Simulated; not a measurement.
Results of a calculation; reference values are marked as such.
Ionisation of Cf, [Rn] 5f10 7s2, to Cf+, [Rn] 5f10 7s1, under several functionals. Scalar-relativistic Kohn-Sham, spin-polarised, spherical densities, point nucleus; open shells are filled with parallel spins first (spin-orbit coupling, left out, can overturn this in heavy ions); a radial shooting solver on a logarithmic mesh with Libxc functionals.

functional  E(Cf) (hartree)  Exc (hartree)  IE (eV)  -e(HOMO) (eV)  <r> HOMO (bohr)  IE error (eV)
SOGGA           -32937.3079      -521.9410    6.128          2.773            1.230         -0.154
RPBE            -32946.7005      -531.2635    6.195          2.782            1.230         -0.087
BP86            -32948.9212      -533.4391    6.439          2.957            1.231         +0.157
PBEsol          -32938.0932      -522.7292    6.257          2.864            1.231         -0.025
OLYP            -32956.2080      -541.1238    6.046          2.877            1.220         -0.236

NIST Atomic Spectra Database: 6.282 eV (measured). Closest: PBEsol. The Delta-SCF values span 0.39 eV, the total energies 18.90 hartree. The highest occupied level is 5f. Open shells are spherical and high-spin; term and fine-structure splittings are not resolved. Spin-orbit splitting is averaged out at the scalar-relativistic level.

Timing: 10 timed runs behind this took 0.39 to 0.42 s of wall time each (median 0.41 s), on one thread of Arm Neoverse V2. The hosts were shared, so the times are rough.
